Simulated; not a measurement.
Two members of one family (Series AgX(CO)), computed with an electronic-structure code in the gas phase; def2 core potentials for Ag, no spin–orbit coupling. The two geometries come from different levels. Binding counts from free atoms in the multiplicity of their measured ground term, without zero-point energy. Names give formal oxidation states. The structures are stationary points that may keep the symmetry of their start.

First: Ag(CO)(OMe) (singlet, charge 0, B3LYP-D4/def2-SVP geometry).

```tsv
atom	x (Å)	y (Å)	z (Å)
Ag1	-1.058	0.248	0.711
C2	-2.265	1.460	1.709
O3	-2.924	2.192	2.268
O4	0.086	-1.018	-0.260
C5	1.268	-0.765	-0.946
H6	1.147	-0.065	-1.803
H7	1.669	-1.709	-1.371
H8	2.077	-0.344	-0.308
```

```tsv
level	HOMO (eV)	LUMO (eV)	gap (eV)	binding per atom (eV)
PBE-D4/def2-SVP	-4.98	-3.09	1.88	4.17
PBE-D4/def2-TZVP	-5.15	-3.17	1.99	4.13
PBE0-D4/def2-TZVPD	-6.30	-2.36	3.93	3.94
CAM-B3LYP-D4/def2-TZVP	-7.59	-1.29	6.30	3.95
LC-ωPBE/def2-TZVP	-8.78	-0.08	8.70	3.95
```

Metal–donor distances: 1 × C 1.98 Å, 1 × O 1.96 Å.

Second: Ag(CO)(SMe) (singlet, charge 0, PBE0-D4/def2-SVP geometry).

```xyz
8

Ag    0.607    0.298    1.301
C     1.728    1.734    2.186
O     2.351    2.544    2.664
S    -0.671   -1.382    0.374
C    -0.949   -0.862   -1.355
H    -0.009   -0.771   -1.918
H    -1.501    0.085   -1.420
H    -1.556   -1.645   -1.833
```

**Question.** What does the change do? Estimate second minus first.

**Answer.** 
| level | Δ HOMO (eV) | Δ LUMO (eV) | Δ gap (eV) | Δ binding per atom (eV) |
| --- | --- | --- | --- | --- |
| PBE-D4/def2-SVP | 0.19 | -0.10 | -0.29 | -0.13 |
| PBE-D4/def2-TZVP | 0.24 | -0.10 | -0.34 | -0.11 |
| PBE0-D4/def2-TZVPD | 0.48 | -0.08 | -0.57 | -0.07 |
| CAM-B3LYP-D4/def2-TZVP | 0.62 | -0.10 | -0.72 | -0.11 |
| LC-ωPBE/def2-TZVP | 0.57 | -0.15 | -0.72 | -0.11 |

Metal–donor distances: 1 × C 2.02 Å, 1 × S 2.31 Å.

Timing: 20 timed runs behind this (inputs of 8 atoms) took 0.8 to 36 s of wall time each (median 2.8 s), on 4 threads of Arm Neoverse V2. Among them: PBE-D4/def2-SVP single point (2 runs), 0.8 to 0.96 s each; LC-wPBE/def2-TZVP single point (2 runs), 2.1 to 2.3 s each; PBE0-D4/def2-TZVP single point (2 runs), 2.3 to 2.7 s each; PBE-D4/def2-TZVP single point (6 runs), 1.5 to 7 s each; B3LYP-D4/def2-SVP relaxation, 26 s; PBE0-D4/def2-SVP relaxation, 36 s. The times give a sense of scale, and aren't a controlled comparison. The hosts were shared with other jobs. The program was a development build.
